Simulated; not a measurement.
`C[CH2][In]([OH])[F]` → `[CH2]` (triplet) + `[CH3][In]([OH])[F]` at 298.15 K and 1 bar (formal loss of a carbene).

Calculated with an electronic-structure code (gas phase, PBE0-D4/def2-TZVP geometries, no zero-point term in ΔE). CCSD(T)/CBS adds triple-zeta CCSD(T) − MP2 to the extrapolated MP2 energy (def2 sets, frozen cores). This one scheme is used for every species. Triplets are unrestricted, without spin–orbit coupling. Elements past krypton have def2 core potentials. For In outer-core shells are correlated without core-valence functions, which leaves a few kJ/mol of doubt a bond. One conformer a species, not always the lowest.

| species | CCSD(T)/CBS energy (Eh) | H − E (kJ/mol) | S (J/(mol·K)) |
| --- | --- | --- | --- |
| `C[CH2][In]([OH])[F]` | -444.54921 | 232.8 | 391.7 |
| `[CH2]` (triplet) | -39.09499 | 55.4 | 195.3 |
| `[CH3][In]([OH])[F]` | -405.29320 | 153.3 | 365.8 |

H − E and S are ideal-gas, rigid-rotor, harmonic terms from PBE0-D4/def2-TZVP, for one conformer and one mirror image of each species, with the whole ground term of open shells counted as degenerate. 1 Eh = 2625.50 kJ/mol, R = 8.31446 J/(mol·K).

Task: By hand: ΔE, ΔH, ΔS and ΔG.

Result: ΔE = (-39.09499) + (-405.29320) − (-444.54921) = 0.16102 Eh = 422.8 kJ/mol. Δ(H − E) = 55.4 + 153.3 − 232.8 = -24.1, so ΔH = 398.7 kJ/mol. ΔS = 195.3 + 365.8 − 391.7 = 169.4 J/(mol·K). ΔG = 398.7 − 298.15 × (169.4)/1000 = 348.2 kJ/mol.

Task: By hand: the equilibrium constant, and the temperature at which ΔG would vanish if ΔH and ΔS stayed fixed.

Result: log₁₀ K = −ΔG/(RT ln 10) = -61.0. ΔG = 0 at ΔH/ΔS = 2354 K.

The number of gas molecules changes by +1, which sets the sign of ΔS. A doubt of 5 kJ/mol in ΔE shifts log₁₀ K by 0.9 here. Other conformers and mirror images would add mixing entropy, several J/(mol·K) or more a flexible species. Modes under 60 cm⁻¹, often nearly free rotors, make the harmonic entropy too high. A triplet takes part, so the spin changes. These are equilibria of isolated gas molecules and say nothing of rates. Largest T1 diagnostic: 0.016 (customary marks: 0.02 for closed shells, 0.045 for open ones).

Wall times of runs on species here (3 to 11 atoms): PBE0-D4/def2-TZVP relaxation (3 runs), 2.4 s to 2.2 min each; PBE0-D4/def2-TZVP vibrational analysis (3 runs), 1.9 s to 2.9 min each. They ran on 2 to 4 threads of AMD EPYC 7R13 or Arm Neoverse V2 (where recorded). Some hosts were shared, and the program was a development build.
